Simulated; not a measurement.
The geometry has C3v symmetry (within 0.05 Å) and had no frequency check at the DFT level, so a distortion to lower symmetry isn't ruled out.

# B7P7H20 nanodot (charge 0, multiplicity 1)

Level of theory: the program with PBE0-D3(BJ)/def2-SVP // PBE-D3(BJ)/def2-SVP.

```json
{
  "HOMO": "-6.88 eV",
  "dipole_moment": "2.527 e·Å",
  "LUMO": "-0.99 eV",
  "HOMO–LUMO gap": "5.89 eV",
  "vertical ionisation energy (Delta-SCF)": "8.31 eV",
  "total_energy": "-2573.7143 Ha"
}
```

Bonds (Å): P1–B2 1.972, P1–B3 1.972, P1–B7 1.961, P1–H15 1.434, B2–P4 1.972, B2–P11 1.939, B2–H16 1.220, B3–P5 1.972, B3–P12 1.939, B3–H17 1.220, P4–B6 1.972, P4–B9 1.961, P4–H18 1.434, P5–B6 1.972, P5–B10 1.961, P5–H19 1.434, B6–P14 1.939, B6–H20 1.220, B7–P8 1.964, B7–H21 1.225, B7–H22 1.225, P8–B9 1.964, P8–B10 1.964, P8–H23 1.429, B9–H24 1.225, B9–H25 1.225, B10–H26 1.225, B10–H27 1.225, P11–B13 1.961, P11–H28 1.431, P11–H29 1.431, P12–B13 1.961, P12–H30 1.431, P12–H31 1.431, B13–P14 1.961, B13–H32 1.219, P14–H33 1.431, P14–H34 1.431. Bond angles (°): B2–P1–B3 111.0, B2–P1–B7 111.4, B2–P1–H15 106.1, B3–P1–B7 111.4, B3–P1–H15 106.1, B7–P1–H15 110.6, P1–B2–P4 105.8, P1–B2–P11 109.3, P1–B2–H16 111.1, P4–B2–P11 109.3, P4–B2–H16 111.1, P11–B2–H16 110.0, P1–B3–P5 105.8, P1–B3–P12 109.3, P1–B3–H17 111.1, P5–B3–P12 109.3, P5–B3–H17 111.1, P12–B3–H17 110.0, B2–P4–B6 111.0, B2–P4–B9 111.4, B2–P4–H18 106.1, B6–P4–B9 111.4, B6–P4–H18 106.1, B9–P4–H18 110.6, B3–P5–B6 111.0, B3–P5–B10 111.4, B3–P5–H19 106.1, B6–P5–B10 111.4, B6–P5–H19 106.1, B10–P5–H19 110.6, P4–B6–P5 105.8, P4–B6–P14 109.3, P4–B6–H20 111.1, P5–B6–P14 109.3, P5–B6–H20 111.1, P14–B6–H20 110.0, P1–B7–P8 104.2, P1–B7–H21 106.7, P1–B7–H22 106.7, P8–B7–H21 111.2, P8–B7–H22 111.2, H21–B7–H22 115.9, B7–P8–B9 112.5, B7–P8–B10 112.5, B7–P8–H23 106.2, B9–P8–B10 112.5, B9–P8–H23 106.2, B10–P8–H23 106.2, P4–B9–P8 104.2, P4–B9–H24 106.7, P4–B9–H25 106.7, P8–B9–H24 111.2, P8–B9–H25 111.2, H24–B9–H25 115.9, P5–B10–P8 104.2, P5–B10–H26 106.7, P5–B10–H27 106.7, P8–B10–H26 111.2, P8–B10–H27 111.2, H26–B10–H27 115.9, B2–P11–B13 115.2, B2–P11–H28 113.0, B2–P11–H29 113.0, B13–P11–H28 107.4, B13–P11–H29 107.4, H28–P11–H29 99.6, B3–P12–B13 115.2, B3–P12–H30 113.0, B3–P12–H31 113.0, B13–P12–H30 107.4, B13–P12–H31 107.4, H30–P12–H31 99.6, P11–B13–P12 105.7, P11–B13–P14 105.7, P11–B13–H32 113.0, P12–B13–P14 105.7, P12–B13–H32 113.0, P14–B13–H32 113.0, B6–P14–B13 115.2, B6–P14–H33 113.0, B6–P14–H34 113.0, B13–P14–H33 107.4, B13–P14–H34 107.4, H33–P14–H34 99.6.
